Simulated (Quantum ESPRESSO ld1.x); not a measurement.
Problem. The mean radii <r> (bohr) of the occupied orbitals of an atom or ion are listed with their occupations. All-electron calculation, non-relativistic Kohn-Sham, exchange-only B88, spin-unpolarised, spherical densities, point nucleus. Program: ld1.x of Quantum ESPRESSO 7.5.

orbital  occ.      <r>
1s          2  0.01511
2s          2  0.06305
2p          6  0.05311
3s          2   0.1560
3p          6   0.1476
3d         10   0.1274
4s          2   0.3279
4p          6   0.3259
4d         10   0.3191
4f         14   0.3003
5s          2   0.6605
5p          6   0.6830
5d         10   0.7420
6s          2    1.436
6p          5    1.573
5f         10   0.9536
6f          1    3.511

Name the element and its charge.

Solution. Z = 100, fermium, charge +4: Fm4+ in [Hg] 5f10 6p5 6f1. The 1s radius gives Z: for a bare nucleus <r> = 1.5/Z, 0.015 bohr for Z = 100, and screening makes it slightly larger (0.01511 here). The occupations add up to 96, and the charge is Z minus that.

Run time: the calculation behind this needed 0.66 s of wall time on one thread (processor not recorded).
